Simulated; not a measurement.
The gradient vanishes at this geometry of RuH4 (point group C4v).

```xyz
5

Ru     0.0393    -0.0538    -0.7434
H      1.2040     0.0214     0.2495
H     -0.0135     1.2261     0.0977
H     -1.2235     0.0055     0.1227
H     -0.0064    -1.1992     0.2735
```
Charge 0, spin multiplicity 1.

Question: Is this stationary point a minimum or a saddle point for r2SCAN/def2-TZVP with def2 ECPs, unrestricted? Give the evidence from the Hessian.

Answer: Minimum. Harmonic wavenumbers (cm⁻¹): 594, 594, 813, 936, 986, 2259, 2278, 2278, 2300. No other multiplicity that converged ends lower. At this point <S²> = 0.00. Spin–orbit coupling is left out, which matters for heavy atoms.
